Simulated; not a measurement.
Someone proposes this structure and relaxes it. CdCl2, start shape: linear.

```xyz
3

Cd     0.0000     0.0000     0.0000
Cl     0.0000     0.0000     2.4773
Cl     0.0000     0.0000    -2.4773
```
Charge 0, spin multiplicity 1.

Calculation: PBE/def2-TZVP with def2 ECPs, restricted as run.

After 4 energy evaluations the energy has fallen by 9.00 kcal/mol and the intended bonds are there, in a shape that is linear. The end point (D∞h): minimum.

Final geometry:
```xyz
3

Cd     0.0000     0.0000     0.0000
Cl     0.0000     0.0000     2.2775
Cl     0.0000     0.0000    -2.2775
```

Bonds are judged by distance (1.2 times the sum of covalent radii, 1.32 for bridging hydrogen, 1.5 where pieces are held stiffly; atoms across a flat four-ring of two O, N, S or halogen bridges, and doubly bridged s-block atoms, are not joined).
